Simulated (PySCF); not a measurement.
Isomers of C3H7FO3Si2, mass 165.992 u with the commonest isotopes. Level of theory: PBE0/pcSseg-1 in PySCF (dipole) on a GFN2-xTB geometry, gas phase. One conformer each, none proved a minimum here; rigid rotors.

Task: Order these by out-of-plane moment Σ m c² = (Ia + Ib − Ic)/2, smallest first.
A. `[O:1]=[C:2]([OH:3])[C@@H:4]1[SiH2:5][O:6][SiH2:7][C@H:8]1[F:9]` with O1–C2–O3–H 0°, O1–C2–C4–Si5 87°, C2–C4–Si5–O6 -82°, C4–Si5–O6–Si7 -15°, Si5–O6–Si7–C8 -4°, O6–Si7–C8–F9 -89°
B. `[O:1]=[C:2]([OH:3])[C@@H:4]1[CH2:5][Si@@H:6]([F:7])[O:8][SiH2:9]1` with O1–C2–O3–H 1°, O1–C2–C4–C5 28°, C2–C4–C5–Si6 -68°, C4–C5–Si6–F7 -139°, C5–Si6–O8–Si9 8°, Si6–O8–Si9–C4 13°
C. `[O:1]=[CH:2][O:3][C@@H:4]1[CH2:5][Si@H:6]([F:7])[O:8][SiH2:9]1` with O1–C2–O3–C4 -1°, C2–O3–C4–C5 143°, O3–C4–C5–Si6 -161°, C4–C5–Si6–F7 138°, C5–Si6–O8–Si9 -1°, Si6–O8–Si9–C4 -17°

Result: C (36.22 u·Å²), B (71.39 u·Å²), A (143.28 u·Å²).

Task: Order these by rotational constant C, smallest first.
A. `[O:1]=[C:2]([OH:3])[C@@H:4]1[CH2:5][Si@@H:6]([F:7])[O:8][SiH2:9]1` with O1–C2–O3–H 1°, O1–C2–C4–C5 28°, C2–C4–C5–Si6 -68°, C4–C5–Si6–F7 -139°, C5–Si6–O8–Si9 8°, Si6–O8–Si9–C4 13°
B. `[O:1]=[CH:2][O:3][C@@H:4]1[CH2:5][Si@H:6]([F:7])[O:8][SiH2:9]1` with O1–C2–O3–C4 -1°, C2–O3–C4–C5 143°, O3–C4–C5–Si6 -161°, C4–C5–Si6–F7 138°, C5–Si6–O8–Si9 -1°, Si6–O8–Si9–C4 -17°
C. `[O:1]=[C:2]([OH:3])[C@@H:4]1[SiH2:5][O:6][SiH2:7][C@H:8]1[F:9]` with O1–C2–O3–H 0°, O1–C2–C4–Si5 87°, C2–C4–Si5–O6 -82°, C4–Si5–O6–Si7 -15°, Si5–O6–Si7–C8 -4°, O6–Si7–C8–F9 -89°

Result: B (662.2 MHz), A (809.3 MHz), C (978.3 MHz).

Task: Order these by radius of gyration √(Σ m r²/M), largest first.
A. `[O:1]=[CH:2][O:3][C@@H:4]1[CH2:5][Si@H:6]([F:7])[O:8][SiH2:9]1` with O1–C2–O3–C4 -1°, C2–O3–C4–C5 143°, O3–C4–C5–Si6 -161°, C4–C5–Si6–F7 138°, C5–Si6–O8–Si9 -1°, Si6–O8–Si9–C4 -17°
B. `[O:1]=[C:2]([OH:3])[C@@H:4]1[SiH2:5][O:6][SiH2:7][C@H:8]1[F:9]` with O1–C2–O3–H 0°, O1–C2–C4–Si5 87°, C2–C4–Si5–O6 -82°, C4–Si5–O6–Si7 -15°, Si5–O6–Si7–C8 -4°, O6–Si7–C8–F9 -89°
C. `[O:1]=[C:2]([OH:3])[C@@H:4]1[CH2:5][Si@@H:6]([F:7])[O:8][SiH2:9]1` with O1–C2–O3–H 1°, O1–C2–C4–C5 28°, C2–C4–C5–Si6 -68°, C4–C5–Si6–F7 -139°, C5–Si6–O8–Si9 8°, Si6–O8–Si9–C4 13°

Result: A (2.195 Å), C (2.047 Å), B (1.994 Å).

```json
{"SMILES": "O=C(O)[C@@H]1C[Si@@H](F)O[SiH2]1", "point group": "C1", "Ia (u·Å²)": "233.15", "Ib (u·Å²)": "534.10", "Ic (u·Å²)": "624.48", "κ": "-0.80", "μa (D)": "3.37", "μb (D)": "0.33", "μc (D)": "1.43"}
{"SMILES": "O=CO[C@@H]1C[Si@H](F)O[SiH2]1", "point group": "C1", "Ia (u·Å²)": "185.29", "Ib (u·Å²)": "650.34", "Ic (u·Å²)": "763.20", "κ": "-0.89", "μa (D)": "2.32", "μb (D)": "2.79", "μc (D)": "1.10"}
{"SMILES": "O=C(O)[C@@H]1[SiH2]O[SiH2][C@H]1F", "point group": "C1", "Ia (u·Å²)": "309.72", "Ib (u·Å²)": "493.45", "Ic (u·Å²)": "516.61", "κ": "-0.86", "μa (D)": "1.99", "μb (D)": "0.02", "μc (D)": "0.50"}
```

Timing: 3 timed runs behind this (PBE0/pcSseg-1 NMR shielding; inputs of 16 atoms) took 41 to 52 s of wall time each, on one thread of Arm Neoverse V1. The hosts were shared, so the times are rough.
